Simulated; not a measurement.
Values are calculated unless marked as measured or tabulated.
All-electron atom: the hassium ion Hs5+ in [Rn] 5f14 6d3.

Level of theory: scalar-relativistic Kohn-Sham, LDA (Slater exchange, Perdew-Wang correlation), spin-polarised, spherical densities, finite nucleus; open shells are filled with parallel spins first (spin-orbit coupling, left out, can overturn this in heavy ions); Fermi nuclear charge, rms radius 5.97 fm (estimated from 0.836 A^(1/3) + 0.57 fm) (a radial shooting solver on a logarithmic mesh with Libxc functionals).

Energy parts (hartree):
| part | energy |
|---|---|
| total | -42499.7285 |
| kinetic | 54559.2921 |
| electron-nucleus | -111556.8079 |
| Hartree | 15112.4812 |
| exchange-correlation | -614.6939 |

Orbitals (lengths in bohr, moments of r in powers of bohr; <r^-3> diverges for s and p1/2; r(max) is where P^2 peaks):
orbital  occ.  eigenvalue (hartree)      <r>    r(max)  <r^-3>   <1/r>
1s down     1             -6396.526  0.01052  0.005810       -   170.4
1s up       1             -6396.526  0.01052  0.005810       -   170.4
2s up       1             -1280.742  0.04411   0.03685       -   40.27
2s down     1             -1280.738  0.04411   0.03685       -   40.27
2p up       3             -987.8629  0.04359   0.03348   97360   29.84
2p down     3             -987.8592  0.04359   0.03348   97360   29.84
3s up       1             -341.0714   0.1147    0.1060       -   14.49
3s down     1             -341.0695   0.1147    0.1060       -   14.49
3p up       3             -262.4741   0.1232    0.1133   25210   11.65
3p down     3             -262.4722   0.1232    0.1133   25210   11.65
3d up       5             -210.8436   0.1133   0.09359    2337   10.55
3d down     5             -210.8407   0.1133   0.09359    2337   10.55
4s up       1             -96.67390   0.2450    0.2349       -   6.351
4s down     1             -96.67051   0.2450    0.2349       -   6.350
4p up       3             -71.19261   0.2721    0.2599    7194   5.265
4p down     3             -71.18931   0.2721    0.2599    7194   5.265
4d up       5             -51.53847   0.2809    0.2625   625.3   4.725
4d down     5             -51.53470   0.2809    0.2625   625.3   4.725
4f up       7             -32.71425   0.2680    0.2218   146.4   4.376
4f down     7             -32.71069   0.2679    0.2218   146.4   4.376
5s up       1             -25.57515   0.4871    0.4704       -   2.996
5s down     1             -25.56783   0.4871    0.4704       -   2.996
5p up       3             -17.16386   0.5599    0.5345    2001   2.481
5p down     3             -17.15690   0.5599    0.5345    2001   2.481
5d up       5             -10.13990   0.6368    0.5903   150.7   2.106
5d down     5             -10.13197   0.6365    0.5903   150.7   2.107
6s up       1              -5.97717    1.021    0.9521       -   1.324
6s down     1              -5.94210    1.017    0.9502       -   1.330
6p up       3              -3.83276    1.266     1.154   370.5   1.030
6p down     3              -3.77226    1.259     1.149   378.1   1.038
5f up       7              -3.70324   0.7982    0.6697   23.53   1.632
5f down     7              -3.68575   0.7943    0.6692   23.71   1.639
6d up       3              -2.13244    1.693     1.494   18.51  0.7480
6d down     0              -2.05148    1.693     1.484   18.78  0.7505

The highest occupied level is 6d up at -58.027 eV. The density falls to 0.001 e/bohr^3 at r = 3.20 bohr. The electron density at the nucleus is 2.807e+07 e/bohr^3 (large components only). For comparison, the ionisation energy in NIST's Atomic Spectra Database is 64.0 eV (semi-empirical). In exact Kohn-Sham theory the highest level is minus the ionisation energy, but local and semilocal functionals leave it too shallow, through self-interaction and a potential that decays too fast; potentials with the right tail come closer. Summed over all electrons, <r^2> = 43.28 bohr^2, which gives a Langevin (diamagnetic) susceptibility term of -34.3 x 10^-6 cm^3/mol. Spin moment in Bohr magnetons: 3. The spin density at the nucleus is -107.0 e/bohr^3 (1s -1.2, 2s -6.1, 3s 1.7, 4s 2.4, 5s -0.1, 6s -103.7).

Run time: the calculation behind this took 0.52 s of wall time on one thread (processor not recorded).
